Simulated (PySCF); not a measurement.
# NMR data sheet: trans-decalin

```
Formula                               : C10H18
SMILES                                : C1CC[C@H]2CCCC[C@@H]2C1
Point group of the computed structure : C2h
Degrees of unsaturation               : 2
Carbon signals                        : 3
Proton signals                        : 5
```

Structure with atom numbers: `[CH2:1]1[CH2:2][CH2:3][C@H:4]2[CH2:5][CH2:6][CH2:7][CH2:8][C@@H:9]2[CH2:10]1`. Hydrogens are named by the atom that carries them. Ha(C5), Ha(C6), Ha(C7), Ha(C8) are cis to C3 on the ring; Ha(C1), Ha(C2), Ha(C3), Ha(C10) are cis to C5 on the ring; Hb(C5), Hb(C6), Hb(C7), Hb(C8) are trans to C3 on the ring; Hb(C1), Hb(C2), Hb(C3), Hb(C10) are trans to C5 on the ring.

One averaged value for each set of equivalent atoms, a single conformation, no solvent, relativity neglected. Shielding tensors at PBE0/pcSseg-1 (GIAO); PBE0-D3(BJ)/def2-SVP structure; PySCF 2.14.0 with density-fitted response routines.

Chemical shifts δ = σref − σ; 1H and 13C against TMS, all at this level.

| carbon | δC, type | δH (multiplicity) | HMBC from (2–3 bonds) | span of the C tensor (ppm) |
| --- | --- | --- | --- | --- |
| C1/C2/C6/C7 | 29.0, CH2 | Ha(C1) 1.21 (m); Hb(C1) 1.58 (m) | Hb(C1)/Ha(C2)/Ha(C6)/Hb(C7), Hb(C3)/Hb(C5)/Ha(C8)/Ha(C10), Ha(C1)/Hb(C2)/Hb(C6)/Ha(C7), Ha(C3)/Ha(C5)/Hb(C8)/Hb(C10), H(C4)/H(C9) | 6 |
| C3/C5/C8/C10 | 36.2, CH2 | Ha(C3) 0.81 (m); Hb(C3) 1.42 (m) | Hb(C1)/Ha(C2)/Ha(C6)/Hb(C7), Hb(C3)/Hb(C5)/Ha(C8)/Ha(C10), Ha(C1)/Hb(C2)/Hb(C6)/Ha(C7), Ha(C3)/Ha(C5)/Hb(C8)/Hb(C10), H(C4)/H(C9) | 21 |
| C4/C9 | 44.0, CH | 0.48 (m) | Hb(C1)/Ha(C2)/Ha(C6)/Hb(C7), Hb(C3)/Hb(C5)/Ha(C8)/Ha(C10), Ha(C1)/Hb(C2)/Hb(C6)/Ha(C7), Ha(C3)/Ha(C5)/Hb(C8)/Hb(C10), H(C4)/H(C9) | 23 |

Carbon types of the structure: 2 × CH, 8 × CH2, which accounts for all hydrogens. δC 44.0: sp3 CH in a ring; aliphatic region, no heteroatom directly attached. δC 36.2, 29.0: sp3 CH2 in a ring; a saturated carbon with 2 carbon neighbours and no heteroatom attached. δH 1.58, 1.42, 1.21, 0.81: hydrogen on an sp3 CH2 in a ring; far from electronegative atoms and π systems. δH 0.48: hydrogen on an sp3 CH in a ring; far from electronegative atoms and π systems.

Shifts are as computed. Against solution values, carbons near 30 ppm lie about +2 ppm off and those near 130 ppm about +5 ppm. Of 1211 compounds with measured shifts, 218 miss one by over three times the rms of a fit or turn the order of signals round; such compounds aren't used in these exercises. No couplings were computed; multiplicities are counted from neighbouring protons, with m where these are inequivalent, close in shift, in a saturated or five-membered ring or joined by F or P, and br s for small geminal =CH2 splittings.

Timing: the PBE0/pcSseg-1 NMR shielding run behind this (28 atoms in its input) took 77 s of wall time on one thread (processor not recorded).
